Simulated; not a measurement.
Reaction (redistribution): `C[SiH](N)[SeH]` + `NC(=S)[SiH2]O` → `NC(=S)[SeH]` + `C[SiH](N)[SiH2]O`

Calculated with an electronic-structure code (gas phase, PBE0-D4/def2-TZVP geometries, no zero-point term in ΔE). CCSD(T)/CBS is the MP2 limit (def2-TZVPP, def2-QZVPP) plus CCSD(T) − MP2 in def2-TZVPP, frozen cores. DFT in def2-TZVPP. B3LYP here is the variant with VWN-RPA as its local correlation; programs differ in this. For Se outer-core shells are correlated without core-valence functions, which leaves a few kJ/mol of doubt a bond. Scalar relativity is left out up to krypton. Each species was taken in one conformer, which may not be the lowest.

`C[SiH](N)[SeH]`:

```xyz
11

C    -0.289   -0.272   -1.453
Si    0.234    0.264    0.250
N     0.488   -1.143    1.188
Se   -1.373    1.445    1.376
H    -1.196   -0.879   -1.406
H     0.499   -0.857   -1.936
H    -0.493    0.599   -2.078
H     1.393    1.196    0.137
H     0.804   -2.000    0.764
H     0.727   -1.091    2.164
H    -0.794    2.738    0.993
```

`NC(=S)[SiH2]O`:

```xyz
10

N    -0.437   -0.008   -1.628
C     0.567    0.278   -0.805
S     2.044    0.849   -1.245
Si    0.349    0.031    1.041
O    -1.200   -0.540    1.194
H    -0.329    0.122   -2.624
H    -1.311   -0.355   -1.264
H     1.342   -0.955    1.530
H     0.524    1.327    1.738
H    -1.547   -0.749    2.062
```

`NC(=S)[SeH]`:

Z-matrix (Å, degrees):
```
N
C 1 1.339
H 1 1.006 2 118.1
H 1 1.005 2 122.9 3 -179.7
S 2 1.633 1 124.3 3 -0.0
Se 2 1.923 1 111.6 3 180.0
H 6 1.462 2 92.6 1 -179.8
```

`C[SiH](N)[SiH2]O`:

```xyz
14

C     0.045   -1.928   -0.158
Si   -0.663   -0.263    0.311
N     0.282    0.332    1.655
Si   -0.203    1.389   -1.296
O     1.310    1.912   -0.865
H    -0.487   -2.340   -1.018
H     1.102   -1.844   -0.422
H    -0.049   -2.643    0.665
H    -2.119   -0.430    0.616
H    -0.039    1.163    2.132
H     0.601   -0.340    2.339
H    -1.176    2.521   -1.275
H    -0.163    0.878   -2.695
H     1.558    1.592    0.011
```

```csv
level,ΔE (kJ/mol),difference from CCSD(T)/CBS
r2SCAN-D4,121.9,-9.9
PBE0-D4,119.5,-12.3
B3LYP-D4,123.5,-8.3
ωB97X-V,125.3,-6.5
B2PLYP,127.8,-4.0
r2SCAN,122.1,-9.7
PBE0,120.2,-11.6
CCSD/def2-TZVPP,130.2,-1.6
CCSD(T)/def2-TZVPP,126.5,-5.3
HF/def2-QZVPP,148.5,16.7
CCSD(T)/CBS,131.8,0
```

Largest T1 diagnostic among the species: 0.017.

In def2-TZVPP, CCSD(T) changes the Hartree–Fock value by −21.2 kJ/mol (the triples alone add −3.7 kJ/mol) and MP2 changes it by −17.7 kJ/mol. From PBE to PBE0 (25 % exact exchange), in def2-TZVPP and without D4, ΔE moves by +10.1 kJ/mol.

CCSD(T)/CBS has its own doubt, a few kJ/mol and more with outer-core shells, so smaller differences from it don't rank the levels.

Wall times of runs on species here (7 to 14 atoms): PBE0-D4/def2-TZVPP single point (4 runs), 1.8 to 4.3 s each; r2SCAN-D4/def2-TZVPP single point (4 runs), 2.3 to 7.5 s each; wB97X-V/def2-TZVPP single point (4 runs), 3.9 to 12 s each; MP2/def2-QZVPP single point (4 runs), 13 to 27 s each; CCSD(T)/def2-TZVPP single point (4 runs), 55 s to 6.7 min each; PBE0-D4/def2-TZVP vibrational analysis (2 runs), 2.3 to 2.8 min each. They ran on 2 to 4 threads of various Arm Neoverse and Intel Xeon processors. The hosts were shared, so the times are rough. The program was a development build.
